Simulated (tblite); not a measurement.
Computed with GFN2-xTB (tblite): harmonic, unscaled wavenumbers at the GFN2-xTB geometry, gas phase. This tight-binding method is rough: wavenumbers can miss measured ones by several per cent, in bad cases by 10 to 20. Modes of hydrogen on silicon can be 10 to 20 % off. One conformer each. Thermal functions are those of the rigid rotor and harmonic oscillator, without mixing of conformers.

Question: Order these by their heat capacity Cp at 298.15 K, highest first (J/(mol K)).
A. `CCCP1CC[C@@H](C)C1`
B. `FC(F)(F)[C@@H]1CCCN1[SiH3]`
C. `CCP1CC[C@H](C)[C@@H]1C`
D. `O=C1C=CC(=O)C([SiH3])=C1`
E. `[C@H]1(C[C@H]([C@H](P1C)C)C)C`
F. `CC(C1CP(C)C1)(C)C`

Answer: F (194.2), E (189.5), C (186.1), A (184.0), B (178.6), D (152.7).

```csv
SMILES,atoms,mass (u),symmetry number,modes under 300 cm⁻¹,ZPE (kJ/mol),S translation (J/(mol K)),S rotation,S vibration,S,Cp
CP1CC(C(C)(C)C)C1,26,144.11,1,10,605.2,170.8,124.2,143.8,438.8,194.2
C[C@@H]1C[C@@H](C)P(C)[C@@H]1C,26,144.11,1,10,609.2,170.8,123.1,128.3,422.3,189.5
CCP1CC[C@H](C)[C@@H]1C,26,144.11,1,10,610.1,170.8,123.5,130.6,425.0,186.1
CCCP1CC[C@@H](C)C1,26,144.11,1,9,610.3,170.8,125.4,138.3,434.6,184.0
FC(F)(F)[C@@H]1CCCN1[SiH3],20,169.05,1,8,379.8,172.8,125.4,134.3,432.5,178.6
O=C1C=CC(=O)C([SiH3])=C1,15,138.01,1,5,251.7,170.3,123.3,104.0,397.6,152.7
```

Entropies and Cp are for 298.15 K and 1 bar.

Run times: 4 of the runs behind this (GFN2-xTB harmonic vibrations; inputs of 15 to 26 atoms) took 0.57 to 6.1 s of wall time each, on one thread of Arm Neoverse V1 or Intel Xeon at 2.5 GHz. The hosts were shared, so the times are rough.
